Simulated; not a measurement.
`N[CH2][InH][NH2]` + CH₄ → `C[CH2][InH][NH2]` + NH₃  (formal exchange of groups at a C–N bond)

Program: an electronic-structure code. Geometries: PBE0-D4/def2-TZVP. ΔE: electronic, gas phase. CCSD(T)/CBS is the MP2 limit (def2-TZVPP, def2-QZVPP) plus CCSD(T) − MP2 in def2-TZVPP, frozen cores. This one scheme is used for every species. Elements past krypton have def2 core potentials. For In outer-core shells are correlated without core-valence functions, which leaves a few kJ/mol of doubt a bond. One conformer a species, not always the lowest.

`N[CH2][InH][NH2]`:

Z-matrix (Å, degrees):
```
C
In 1 2.185
N 1 1.457 2 116.0
H 1 1.092 2 108.5 3 -123.0
H 1 1.092 2 108.5 3 123.0
N 2 2.024 1 108.8 3 0.1
H 2 1.720 1 138.1 3 -179.9
H 3 1.012 1 111.1 2 -59.3
H 3 1.012 1 111.1 2 59.2
H 6 1.007 2 124.7 1 0.0
H 6 1.006 2 124.6 1 -180.0
```

CH₄:

```xyz
5

C     0.000    0.000    0.000
H     0.043   -0.137   -1.080
H     0.763   -0.617    0.475
H    -0.984   -0.294    0.364
H     0.178    1.048    0.241
```

`C[CH2][InH][NH2]`:

```xyz
12

C    -0.346    0.989    1.224
C    -0.184    1.262   -0.266
In    0.280   -0.503   -1.416
N     0.425   -2.161   -0.276
H     0.565    0.571    1.661
H    -1.151    0.275    1.421
H    -0.581    1.902    1.780
H    -1.094    1.700   -0.685
H     0.610    1.992   -0.446
H     0.547   -0.772   -3.091
H     0.633   -3.081   -0.627
H     0.298   -2.176    0.722
```

NH₃:

Z-matrix (Å, degrees):
```
N
H 1 1.013
H 1 1.013 2 107.1
H 1 1.013 2 107.1 3 -114.5
```

```
          level  ΔE (kcal/mol)
 MP2/def2-TZVPP          -11.0
CCSD/def2-TZVPP          -10.4
  MP2/CBS(def2)          -11.5
 CCSD/CBS(def2)          -10.9
```

Q: What does CCSD(T)/CBS give? (Best estimate.)

A: Computed: -10.7 kcal/mol. The listed levels differ from it by -0.3, 0.3, -0.8, -0.2 kcal/mol.

Largest T1 diagnostic among the species: 0.014.

From PBE to PBE0 (25 % exact exchange), in def2-TZVPP and without D4, ΔE moves by −1.5 kcal/mol.

CCSD(T)/CBS has its own doubt, a few kJ/mol and more with outer-core shells, so smaller differences from it don't rank the levels.

Wall-clock times of runs on species here (4 to 12 atoms): PBE0-D4/def2-TZVPP single point (4 runs), 0.25 to 2.7 s each on 2 to 4 threads; CCSD(T)/def2-QZVPP single point (2 runs), 4.8 to 10 s each on 2 threads; PBE0-D4/def2-TZVP relaxation (4 runs), 0.85 to 26 s each on 2 to 4 threads; PBE0-D4/def2-TZVP vibrational analysis (3 runs), 1.7 to 89 s each on 2 to 4 threads; MP2/def2-QZVPP single point (2 runs), 16 to 18 s each on 4 threads; CCSD(T)/def2-TZVPP single point (4 runs), 0.55 s to 2.6 min each on 2 to 4 threads. They ran on various AMD EPYC, Arm Neoverse and Intel Xeon processors (where recorded). Some hosts were shared, and the program was a development build.
